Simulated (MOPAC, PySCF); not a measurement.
Constitutional and geometric isomers with formula C3H7N. Isolated molecules, 0 K electronic values unless said otherwise. One relaxed conformer stands for each flexible species; it need not be the lowest. Strings in code marks are SMILES.

Quantity: vertical ionisation energy (energy after one electron is removed minus that of the parent at the parent's geometry), in eV.

Level 1: B3LYP-D3(BJ)/def2-TZVP // PBE0-D4/def2-TZVP (PySCF)
Level 2: PBE-D3(BJ)/def2-TZVP // PBE0-D4/def2-TZVP (PySCF)
Level 3: minus the HOMO energy of PBE0-D4/def2-TZVP (PySCF)
Level 4: minus the HOMO energy of PM6 // PBE0-D4/def2-TZVP (MOPAC)

| species | level 2 | level 3 | level 4 |
|---|---|---|---|
| `NC1CC1` | 8.97 | 6.89 | 9.47 |
| `C/C=C/N` | 7.82 | 5.70 | 8.44 |

**Question.** What does level 1 give for each?

**Answer.** 
- `NC1CC1`: 9.24
- `C/C=C/N`: 7.92
